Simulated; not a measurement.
Relaxation path of SiCl(OH)3 (start shape: seesaw, trans Cl/O). Method: PBE0-D3(BJ)/def2-TZVP, restricted.

```xyz
8

Si    -0.3527    -0.4206     0.2243
Cl    -0.3527    -0.4206     2.3155
O     -0.3527    -0.4206    -1.5135
H      0.5264    -0.4206    -1.9235
O      1.3851    -0.4206     0.2243
H      1.7950    -0.4206     1.1034
O     -1.2216     1.0844     0.2243
H     -1.4266     1.4394    -0.6548
```
Charge 0, spin multiplicity 1.

Energy above the end point at the optimiser's evaluations (trial steps that it rejected included):

(evaluation, kcal/mol): (1, 66.99); (2, 39.27); (3, 21.91); (4, 14.16); (5, 6.86); (6, 1.99); (7, 0.59); (8, 0.14); (9, 2.70); (10, 0.08); (11, 0.02); (12, 0.00); (13, 0.03); (14, 0.00); (15, 0.00); (16, 0.00)

Distances along the way (Å):

```csv
evaluation,Si1–O7,Si1–O3,Si1–O5
1,1.74,1.74,1.74
4,1.63,1.65,1.64
7,1.62,1.63,1.63
10,1.62,1.62,1.63
13,1.62,1.62,1.63
16,1.62,1.62,1.63
```

Outcome: the intended bonds are there, in a shape that is tetrahedral; minimum (C1). Another start of this set ends 0.47 kcal/mol lower at this level (tetrahedral; that end against this one: another conformation, Cl–Si–O–H torsions 54° against 42/80/162°; C3).
